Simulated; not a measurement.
The mendelevium ion Md4+, configuration [Xe] 4f14 5d10 5f11 6s1 6p6 7s1 (not the ground configuration).

Method: non-relativistic Kohn-Sham, revPBE, spin-unpolarised, spherical densities, point nucleus; relativity is left out, which matters for an element this heavy; computed with a radial shooting solver on a logarithmic mesh with Libxc functionals.

Energy parts (eV):
| part | energy |
|---|---|
| total | -871592.30 |
| kinetic | 871435.59 |
| electron-nucleus | -2063406.05 |
| Hartree | 334156.60 |
| exchange-correlation | -13778.44 |

Orbitals (lengths in bohr, moments of r in powers of bohr; r(max) is where P^2 peaks; r(90%) holds 90 % of the orbital's charge):
orbital  occ.  eigenvalue (eV)      <r^2>  r(90%)    r(max)       <r^4>
1s          2        -122001.0  0.0002990  0.0266  0.009938   2.249e-07
2s          2        -21604.71   0.004558  0.0955   0.05363  0.00003465
2p          6        -20970.48   0.003338  0.0847   0.04146  0.00002136
3s          2        -5648.122    0.02707   0.224    0.1441    0.001082
3p          6        -5331.465    0.02458   0.217    0.1347   0.0009293
3d         10        -4740.061    0.01843   0.193    0.1046   0.0005811
4s          2        -1529.611     0.1176   0.459    0.3104     0.01949
4p          6        -1378.476     0.1169   0.461    0.3063     0.01964
4d         10        -1095.440     0.1133   0.462    0.2926     0.01940
4f         14        -699.3186     0.1008   0.451    0.2436     0.01732
5s          2        -375.1229     0.4724   0.914    0.6223      0.3103
5p          6        -312.9491     0.5065   0.952    0.6364      0.3628
5d         10        -202.1258     0.6015    1.05    0.6696      0.5368
6s          1         -87.6939      2.223    1.99     1.308       6.941
6p          6         -69.0727      2.673    2.20     1.410       10.22
5f         11         -69.0037      1.015    1.43    0.7628       1.831
6d          0         -40.7197      4.344    2.85     1.721       28.32
7s          1         -31.8118      10.02    4.20     2.848       137.1
7p          0         -26.5044      12.54    4.71     3.183       215.4

The highest occupied level is 7s at -31.812 eV. The configuration is held as typed, so some empty levels lie below it. Virial ratio -V/T = 2.00018. The electron density at the nucleus is 7.46e+05 e/bohr^3.

Run time: the calculation behind this took 0.16 s of wall time on one thread (processor not recorded).
